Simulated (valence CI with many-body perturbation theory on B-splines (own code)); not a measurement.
## Rf39+: electric-dipole lines

Level of theory: valence CI with perturbative core correlation (CI+MBPT): five valence electrons over a frozen Dirac-Fock core [Kr] 4d10 4f14, a basis of 9 s, 9 p, 8 d, 6 f, 3 g, 1 h functions for each j, with the one-electron correlation potential Σ1, the two-electron term Σ2, the three-electron term Σ3, Breit, model QED; selected CI, second order for the rest (own B-spline code, finite nucleus).

The last digits are not significant, and no measured levels were compared; by estimate large intervals hold to a few tenths of a per cent, small ones and those within an open d or f shell to about a per cent. The list stops below the first excitations out of the core. The start configuration was taken from a lighter ion of the sequence.

Lines 1 to 17 of 17 in falling wavelength, among levels below 2342800 cm⁻¹, chosen from the strongest by gf and those to the six lowest levels. Wavelengths and rates use the calculated energies. Electric multipoles are in the length gauge, E1 and E2 with the static RPA response of the core. Weak lines are less certain than strong ones. Lines between different terms over intervals too small for the method are left out, as are lines whose strength nearly cancels. The highest levels of a list are the least certain.

Levels are named by their leading jj configuration (3d3/2^4 stands for four electrons in 3d with j = 3/2), which in mixed levels can hold well under half, so a name can repeat and another be missing.

```
λ vac (nm)                       Upper                       Lower   A (s⁻¹)  S (a.u.) with core polarisation  S without
     97.11  (5s^2 5p1/2 5p3/2^2) J=3/2  (5s^2 5p1/2^2 5d3/2) J=3/2  1.74e+03                         3.15e-06   4.19e-06
     74.47  (5s^2 5p1/2^2 5d5/2) J=5/2  (5s^2 5p1/2 5p3/2^2) J=5/2  2.91e+05                         3.55e-04   4.22e-04
     73.96  (5s^2 5p1/2 5p3/2^2) J=5/2  (5s^2 5p1/2^2 5d3/2) J=3/2  2.39e+05                         2.87e-04   3.42e-04
     60.05  (5s^2 5p1/2^2 5d5/2) J=5/2  (5s^2 5p1/2 5p3/2^2) J=3/2  2.52e+05                         1.61e-04   1.94e-04
     56.07  (5s^2 5p1/2 5p3/2^2) J=1/2  (5s^2 5p1/2^2 5d3/2) J=3/2  1.14e+05                         1.98e-05   2.11e-05
     13.78  (5s 5p1/2^2 5p3/2^2) J=5/2  (5s^2 5p1/2 5p3/2^2) J=5/2  1.32e+10                         1.02e-01   1.20e-01
     13.20  (5s 5p1/2^2 5p3/2^2) J=5/2  (5s^2 5p1/2 5p3/2^2) J=3/2  1.80e+10                         1.23e-01   1.44e-01
     12.90  (5s 5p1/2^2 5p3/2^2) J=1/2  (5s^2 5p1/2 5p3/2^2) J=1/2  4.07e+10                         8.62e-02   1.01e-01
     12.77  (5s 5p1/2^2 5p3/2^2) J=3/2  (5s^2 5p1/2 5p3/2^2) J=1/2  3.19e+07                         1.31e-04   1.44e-04
     12.11  (5s 5p1/2^2 5p3/2^2) J=3/2  (5s^2 5p1/2 5p3/2^2) J=5/2  4.83e+10                         1.69e-01   1.97e-01
     11.76  (5s 5p1/2^2 5p3/2^2) J=1/2  (5s^2 5p1/2 5p3/2^2) J=3/2  1.80e+08                         2.88e-04   3.20e-04
     11.65  (5s 5p1/2^2 5p3/2^2) J=3/2  (5s^2 5p1/2 5p3/2^2) J=3/2  1.48e+10                         4.61e-02   5.37e-02
     8.668  (5s^2 5p1/2^2 5d3/2) J=3/2  (5s^2 5p1/2^2 5p3/2) J=3/2  4.01e+10                         5.16e-02   5.81e-02
     7.027  (5s^2 5p1/2^2 5d5/2) J=5/2  (5s^2 5p1/2^2 5p3/2) J=3/2  5.00e+11                         5.14e-01   5.78e-01
     4.965  (5s 5p1/2^2 5p3/2^2) J=5/2  (5s^2 5p1/2^2 5p3/2) J=3/2  3.60e+11                         1.30e-01   1.49e-01
     4.746  (5s 5p1/2^2 5p3/2^2) J=1/2  (5s^2 5p1/2^2 5p3/2) J=3/2  8.17e+11                         8.62e-02   9.92e-02
     4.729  (5s 5p1/2^2 5p3/2^2) J=3/2  (5s^2 5p1/2^2 5p3/2) J=3/2  1.68e+12                         3.50e-01   4.02e-01
```

Time and hardware: the calculation behind this took 2.1 min (wall time) on one thread of Arm Neoverse V2. The host was shared with other jobs, which can slow a run.
